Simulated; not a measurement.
Two structures of CH$_{6}$BCl$_{2}$N, closed shell, reached by relaxing down either side of one saddle point (PBE0-D4/def2-TZVP). Energies are electronic, without zero-point energy. Basis: def2-TZVPP and def2-QZVPP; cores frozen in the correlated methods. Extrapolation: Hartree–Fock as exp(−7.88 √X), correlation as X^−2.97. First:

B1  (-0.197, -0.535, -0.185)
C2  (1.187, 0.060, -0.680)
Cl3  (-1.454, -0.725, -1.533)
Cl4  (-0.027, -2.071, 0.838)
H5  (-1.094, 1.393, 0.371)
N6  (-0.910, 0.508, 0.836)
H7  (1.063, 1.003, -1.223)
H8  (1.887, 0.226, 0.145)
H9  (1.665, -0.642, -1.367)
H10  (-0.323, 0.667, 1.651)
H11  (-1.795, 0.115, 1.147)
(Å)

Second:

B1  (-1.235, -1.045, 0.454)
C2  (1.696, 0.719, -0.925)
Cl3  (-1.806, -1.242, -1.200)
Cl4  (-0.116, -2.224, 1.130)
H5  (0.937, 1.073, -0.228)
N6  (-1.662, 0.029, 1.216)
H7  (1.694, 1.348, -1.815)
H8  (2.675, 0.764, -0.449)
H9  (1.478, -0.311, -1.208)
H10  (-1.358, 0.170, 2.163)
H11  (-2.302, 0.719, 0.862)
(Å)

Question: Which bonds change from the first to the second?

Answer: CH₃BCl₂ ([CH3][B]([Cl])[Cl]) + NH₃ → BNH₂Cl₂ ([NH2][B]([Cl])[Cl]) + CH₄; bonds formed: C2–H5; dative contacts that become bonds: B1–N6; bonds broken: B1–C2, H5–N6.

Question: Give the saddle point's structure and its height above each. (An estimate is asked for; the value comes from the calculation.)

Answer: Computed: 219.5 kJ/mol above the first and 236.2 kJ/mol above the second (CCSD(T) at an estimated basis limit (MP2 extrapolated from triple and quadruple zeta, plus CCSD(T) − MP2 in triple zeta)).
B1  (-0.372, -0.617, 0.009)
C2  (1.074, 0.313, -0.645)
Cl3  (-1.398, -1.012, -1.431)
Cl4  (0.319, -2.011, 0.938)
H5  (0.123, 0.714, 0.207)
N6  (-1.018, 0.445, 0.923)
H7  (0.900, 1.132, -1.347)
H8  (1.900, 0.536, 0.035)
H9  (1.368, -0.555, -1.232)
H10  (-0.979, 0.259, 1.914)
H11  (-1.917, 0.795, 0.628)
(Å)

No T1 diagnostic of these runs exceeds 0.010. The end structure is not quite a true minimum (one mode of 35i cm⁻¹).

The step is the kind of exchange with an N–H group that builds nitride films in atomic layer and chemical vapour deposition.

Labels in which every atom is bracketed show which atoms are joined, not bond orders.

For scale, one of the runs: CCSD(T)/def2-TZVPP, 261 basis functions, launched by `dft run in.yaml --threads 8 --pin off --events-out ev --progress --plain --max-ram 19148MiB`. Hardware: 8 CPU threads of an Intel Xeon Platinum 8375C, shared host. Wall time 63 s; peak host memory 6.2 GiB.
